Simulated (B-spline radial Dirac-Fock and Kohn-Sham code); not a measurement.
## Pa²⁷⁺: eigenvalues, ΔSCF and the reference

System: Pa²⁷⁺, [Kr] 4d10 4f14 5s2 5p2.

The density-functional columns are spherical, spin-unpolarised Dirac-Kohn-Sham results without Breit or QED terms: −ε is minus the orbital energy of the initial state and ΔSCF the difference of two total energies. The reference in the last column comes from ΔSCF Dirac-Fock with Breit, self-energy and vacuum polarisation, finite nucleus, configuration average. All numbers are from a radial finite-basis atomic code, in eV; a selection of levels is shown. For the 1s level of heavy atoms much of the gap between ΔSCF and the reference is the Breit and QED part, -708.1 eV here; for other levels the error of the functional can be larger.

```
     level    LDA −ε  LDA ΔSCF  Dirac-Fock
    K (1s)  113282.1  114053.6    113349.9
   L1 (2s)   21661.6   21821.2     21858.7
L2 (2p1/2)   20934.7   21139.6     21059.9
L3 (2p3/2)   17311.0   17474.1     17474.8
   M1 (3s)    5970.9    6028.2      6096.4
M2 (3p1/2)    5635.4    5696.7      5736.4
M3 (3p3/2)    4800.9    4855.3      4903.2
M4 (3d3/2)    4258.8    4322.1      4336.8
M5 (3d5/2)    4088.0    4148.9      4168.9
   N1 (4s)    2015.4    2046.6      2090.5
N2 (4p1/2)    1863.5    1894.8      1927.2
N3 (4p3/2)    1643.1    1672.2      1705.9
N4 (4d3/2)    1397.8    1427.0      1445.7
N5 (4d5/2)    1356.5    1385.2      1404.5
N6 (4f5/2)    1034.0    1063.7      1063.1
N7 (4f7/2)    1023.0    1052.4      1052.6
   O1 (5s)     919.9     937.9       931.1
 O2,3 (5p)     811.8     828.4       823.9
```

Values without a named source are computed, but for edge energies of neutral atoms, which are taken from tables.
